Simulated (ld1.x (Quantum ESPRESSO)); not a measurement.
## strontium: TM semilocal pseudisation with LDA (PZ), scalar-relativistic reference atom.

ld1.x (Quantum ESPRESSO) 7.5 was run on this input:

```
&input
   title='Sr', zed=38., rel=1, dft='PZ', iswitch=3,
   config='[Kr] 4d0 5s2 5p0',
   nld=3, rlderiv=2.50, eminld=-5.0, emaxld=5.0, deld=0.02
 /
 &inputp
   pseudotype=1, tm=.true., lloc=1,
   nlcc=.true., new_core_ps=.true.,
   file_pseudopw='Sr.pp', file_wfcaegen='ae.wfc', file_wfcncgen='nc.wfc'
 /
3
4S  1  0   2.00   0.00  1.70  1.70  0.0
4D  3  2   0.00   0.00  2.15  2.15  0.0
4P  2  1   6.00   0.00  2.30  2.30  0.0
 &test
   configts(1)='4s2 4p6 4d0 5s2 5p0'
 /
```

Command:

```bash
ld1.x < Sr.in > Sr.out
```

Resulting log (shortened: banner, matrices, multipoles, cross overlaps and the repeated all-electron block are left out):

```
Program LD1 v.7.5
     --------------------------- All-electron run ----------------------------

     Sr
     scalar relativistic calculation

     atomic number is 38.00
     dft =PZ   lsd =0 sic =0 latt =0  beta=0.20 tr2=1.0E-14
     Exchange-correlation= PZ
                           (   1   1   0   0   0   0   0)
     mesh =1221 r(mesh) = 100.72700 a.u. xmin = -7.00 dx = 0.01250
     1 Ry =  13.60569312 eV, c = 137.03599908

     n l     nl                  e(Ry)          e(Ha)          e(eV)
     1 0     1S 1( 2.00)     -1169.5780      -584.7890    -15912.9200
     2 0     2S 1( 2.00)      -158.4010       -79.2005     -2155.1551
     2 1     2P 1( 6.00)      -140.8703       -70.4352     -1916.6387
     3 0     3S 1( 2.00)       -24.4531       -12.2266      -332.7019
     3 1     3P 1( 6.00)       -18.7969        -9.3984      -255.7447
     4 0     4S 1( 2.00)        -3.0069        -1.5034       -40.9107
     4 1     4P 1( 6.00)        -1.6798        -0.8399       -22.8544
     3 2     3D 1(10.00)        -9.4247        -4.7124      -128.2301
     4 2     4D 1( 0.00)        -0.1033        -0.0516        -1.4052
     5 0     5S 1( 2.00)        -0.2679        -0.1340        -3.6456
     5 1     5P 1( 0.00)        -0.0970        -0.0485        -1.3204

     final scf error:  7.5E-15 reached in  29 iterations

     Etot =   -6351.628563 Ry,   -3175.814281 Ha,  -86418.309059 eV

     Ekin =    6511.440608 Ry,    3255.720304 Ha,   88592.662697 eV
     Encl =  -15304.397763 Ry,   -7652.198882 Ha, -208226.939398 eV
     Eh   =    2643.716576 Ry,    1321.858288 Ha,   35969.596440 eV
     Exc  =    -202.387984 Ry,    -101.193992 Ha,   -2753.628797 eV

     normalization and overlap integrals

     s(1S/1S) =  1.000000  <r> =   0.0392  <r2> =    0.0021  r(max) =   0.0257
     s(2S/2S) =  1.000000  <r> =   0.1727  <r2> =    0.0352  r(max) =   0.1459
     s(2P/2P) =  1.000000  <r> =   0.1505  <r2> =    0.0277  r(max) =   0.1165
     s(3S/3S) =  1.000000  <r> =   0.4931  <r2> =    0.2792  r(max) =   0.4382
     s(3P/3P) =  1.000000  <r> =   0.4992  <r2> =    0.2911  r(max) =   0.4328
     s(4S/4S) =  1.000000  <r> =   1.3557  <r2> =    2.0925  r(max) =   1.1911
     s(4P/4P) =  1.000000  <r> =   1.5695  <r2> =    2.8460  r(max) =   1.3164
     s(3D/3D) =  1.000000  <r> =   0.4986  <r2> =    0.3033  r(max) =   0.3772
     s(4D/4D) =  1.000000  <r> =   3.4567  <r2> =   15.4589  r(max) =   2.1434
     s(5S/5S) =  1.000000  <r> =   4.2710  <r2> =   20.8157  r(max) =   3.6234
     s(5P/5P) =  1.000000  <r> =   5.8398  <r2> =   39.2658  r(max) =   4.8303

     ------------------------ End of All-electron run ------------------------

     --------------------- Generating NC pseudopotential ---------------------

      Generating local pot.: lloc=1, matching radius rcloc =   2.3000

      Computing core charge for nlcc:

       r > 0.88 : true rho core
      Core charge pseudized with two Bessel functions
      Integrated core pseudo-charge :  15.75

      Wfc   4S  rcut= 1.712  Using Troullier-Martins method

      Wfc   4D  rcut= 2.143  Using Troullier-Martins method

     ------------------- End of pseudopotential generation -------------------

     Computing logarithmic derivative in   2.50599
     Computing logarithmic derivative in   2.50599
     Computing the partial wave expansion
     R is outside the sphere for l=    0 j= 0.00
       no projector for channel:   1
     R is outside the sphere for l=    2 j= 0.00

     ---------------------- Testing the pseudopotential ----------------------

     Sr
     scalar relativistic calculation

     atomic number is 38.00   valence charge is 10.00
     dft =PZ   lsd =0 sic =0 latt =0  beta=0.20 tr2=1.0E-14
     mesh =1221 r(mesh) = 100.72700 xmin = -7.00 dx = 0.01250

     n l     nl             e AE (Ry)        e PS (Ry)    De AE-PS (Ry)
     1 0     4S   1( 2.00)       -3.00688       -3.00689        0.00001
     2 1     4P   1( 6.00)       -1.67977       -1.67977        0.00000
     3 2     4D   1( 0.00)       -0.10328       -0.10327       -0.00000
     2 0     5S   1( 2.00)       -0.26795       -0.27816        0.01021  !
     3 1     5P   1( 0.00)       -0.09705       -0.09947        0.00242

     eps = 5.6E-15  iter = 24

     Etot =   -6351.628563 Ry,   -3175.814281 Ha,  -86418.309059 eV
     Etotps =  -103.844471 Ry,     -51.922236 Ha,   -1412.876009 eV

     Ekin =      17.544667 Ry,       8.772333 Ha,     238.707353 eV
     Encl =    -117.967149 Ry,     -58.983575 Ha,   -1605.024835 eV
     Ehrt =      47.915034 Ry,      23.957517 Ha,     651.917254 eV
     Ecxc =     -52.046596 Ry,     -26.023298 Ha,    -708.130008 eV
     (Ecc =     -41.118087 Ry,     -20.559044 Ha,    -559.440078 eV)
     Epseu=       0.709573 Ry,       0.354786 Ha,       9.654228 eV

     ---------------------- End of pseudopotential test ----------------------
```

ld1.x takes every shell without a wave as core, so the model core holds the 5s electrons as well and exchange and correlation see them twice. This cancels in the reference configuration, but the file is broken for other ones, and its errors say nothing about a proper core correction.

Generation and configuration tests took about 2.4 s on one core of a shared server CPU.
